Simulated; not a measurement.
Reactions of H$_{4}$SeSi, SMILES `[SiH3][SeH]`.

Program: an electronic-structure code. Geometries: PBE0-D4/def2-TZVP. ΔE: electronic, gas phase. CCSD(T)/CBS is the MP2 limit (def2-TZVPP, def2-QZVPP) plus CCSD(T) − MP2 in def2-TZVPP, frozen cores. This one scheme is used for every species, atoms too. DFT in def2-TZVPP. Open shells (•) are unrestricted, without spin–orbit coupling. def2 core potentials past Kr. Bonds to Br, Ga, In, Se are less sure, by a few kJ/mol each and by 10 to 20 or more in all where they break to atoms, as the def2 sets lack core-valence functions. Scalar relativity is left out up to krypton. Each species was taken in one conformer, which may not be the lowest. Close contacts that the SMILES don't draw, and that count in the energies: Se···B 2.28 Å in `C#CB[SiH2][SeH]`.

```csv
reaction,CCSD(T)/CBS(def2) (kcal/mol)
`[SiH3][SeH]` → H₂Se + `[SiH2]`,70.8
`[SiH3][SeH]` → `[SeH]`• + `[SiH3]`•,?
`[SiH3][SeH]` + `[F][AlH2]` → `[F][AlH][SeH]` + SiH₄,-16.0
`[SiH3][SeH]` + `[SiH3]Br` → `[SeH][SiH2]Br` + SiH₄,-1.4
`[SiH3][SeH]` + `C#CB[SiH2]C` → `C#CB[SiH2][SeH]` + `C[SiH3]`,-2.3
`[SiH3][SeH]` + `[InH3]` → `[SeH][InH2]` + SiH₄,?
`[SiH3][SeH]` + `COCS` → `COCS[SiH3]` + H₂Se,?
`[SiH3][SeH]` + `CC[SiH2][SiH2]F` → `CC[Se][SiH3]` + `F[SiH2][SiH3]`,7.6
`[SiH3][SeH]` → H• + `[SiH2][SeH]`•,94.8
`[SiH3][SeH]` + `C[SiH2][GaH][Cl]` → `[SiH3][Se][GaH][Cl]` + `C[SiH3]`,-23.4
```

**Question.** Fill in the missing values. (An estimate is asked.)

**Answer.** The calculation gave: `[SiH3][SeH]` → `[SeH]`• + `[SiH3]`•: +83.9 kcal/mol; `[SiH3][SeH]` + `[InH3]` → `[SeH][InH2]` + SiH₄: -17.0 kcal/mol; `[SiH3][SeH]` + `COCS` → `COCS[SiH3]` + H₂Se: +0.8 kcal/mol.

Largest T1 diagnostic: 0.015, for `[SiH3]`•.

Wall times of runs on species here (2 to 14 atoms): PBE0-D4/def2-TZVPP single point (23 runs), 0.25 to 8.1 s each on 2 to 4 threads; PBE0-D4/def2-TZVP vibrational analysis (19 runs), 0.9 s to 4.2 min each on 2 to 4 threads, plus one NVIDIA H100 GPU for one of the runs. They ran on various AMD EPYC, Arm Neoverse and Intel Xeon processors (where recorded). Some hosts and some GPUs were shared, and the program was a development build.
